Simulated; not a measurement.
Geometry optimisation, DFT PBE, scalar-relativistic, plane waves, PAW.

Input:

```yaml
accuracy: low
crystal:
  lattice:
    - [7.53, 0.0, 0.0]
    - [-3.765, 6.521171, 0.0]
    - [0.0, 0.0, 12.0]
  atoms:
    - { symbol: B, position: [0.0, 0.0, 0.0833333] }
    - { symbol: "N", position: [0.2222222, 0.1111111, 0.0833333] }
    - { symbol: B, position: [0.0, 0.3333333, 0.0833333] }
    - { symbol: "N", position: [0.2222222, 0.4444444, 0.0833333] }
    - { symbol: B, position: [0.0, 0.6666667, 0.0833333] }
    - { symbol: "N", position: [0.2222222, 0.7777778, 0.0833333] }
    - { symbol: B, position: [0.3333333, 0.0, 0.0833333] }
    - { symbol: "N", position: [0.5555556, 0.1111111, 0.0833333] }
    - { symbol: B, position: [0.3333333, 0.3333333, 0.0833333] }
    - { symbol: "N", position: [0.5555556, 0.4444444, 0.0833333] }
    - { symbol: B, position: [0.3333333, 0.6666667, 0.0833333] }
    - { symbol: "N", position: [0.5555556, 0.7777778, 0.0833333] }
    - { symbol: B, position: [0.6666667, 0.0, 0.0833333] }
    - { symbol: "N", position: [0.8888889, 0.1111111, 0.0833333] }
    - { symbol: B, position: [0.6666667, 0.3333333, 0.0833333] }
    - { symbol: "N", position: [0.8888889, 0.4444444, 0.0833333] }
    - { symbol: B, position: [0.6666667, 0.6666667, 0.0833333] }
    - { symbol: "N", position: [0.8888889, 0.7777778, 0.0833333] }
    - { symbol: B, position: [0.0087949, 0.6757199, 0.225], spin: 1.0 }
magnetization:
  spin_polarized: true
basis:
  ecutwfc: 420.0
kpoints:
  mp_grid: { grid: [2, 2, 1] }
hamiltonian:
  xc: pbe
  pseudopotentials: { kind: paw, paw: { folder: soft_1 } }
scf:
  occupations: { method: fermi_dirac, width: 0.02 }
  lower_state_search: "off"
relax:
  f_tol: 0.08
  max_steps: 25
  adjacent_minimum: "off"
output:
  write_density: true
  write_potential: true
  elf: true
  volumetric_format: npy
```

Command:

```bash
$ dft run input.yaml --threads 1 --pin off --max-ram 3072MiB --backend cpu --events-out ev --progress --plain --runs-dir out
```

Where does it end, and by what steps?

The run converged. Limits of this set-up: slab without dipole correction, low accuracy level. After 13 steps the energy has fallen by 0.956 eV; B19 moved furthest, 0.92 Å. Joined: N6–B19 (2.20 → 1.63 Å).

```tsv
step	energy less start (eV)	largest force component (eV/Å)	accepted
0	0.0000	1.975	yes
1	-0.4058	1.174	yes
2	-0.5586	0.818	yes
3	-0.6189	0.471	yes
4	-0.6945	0.385	yes
5	-0.7589	0.328	yes
6	-0.8407	0.390	yes
7	-0.9114	0.526	yes
8	-0.8313	1.151	no
9	-0.9478	0.188	yes
10	-0.9380	0.428	no
11	-0.9549	0.082	yes
12	-0.9532	0.152	no
13	-0.9563	0.021	yes
```

```xyz
19
Lattice="7.5300 0.0000 0.0000 -3.7650 6.5212 0.0000 0.0000 0.0000 12.0000" Properties=species:S:1:pos:R:3
B -0.054 -0.033 0.978
N 1.211 0.699 1.004
B -1.312 2.148 0.975
N -0.045 2.876 1.000
B -2.610 4.292 1.332
N -1.268 5.066 1.184
B 2.475 0.016 1.000
N 3.723 0.703 0.898
B 1.214 2.152 0.981
N 2.462 2.873 0.966
B -0.005 4.312 0.999
N 1.213 5.049 0.898
B 4.979 -0.022 0.902
N 6.230 0.701 0.907
B 3.724 2.153 0.948
N 4.970 2.856 1.015
B 2.470 4.325 0.948
N 3.701 5.054 1.018
B -1.669 4.835 2.746
```

Whether the end is a true minimum wasn't checked by a vibrational analysis.

Run time: 7.1 min on 1 thread of Arm Neoverse V2, with other jobs on the host, peak memory 0.89 GiB.
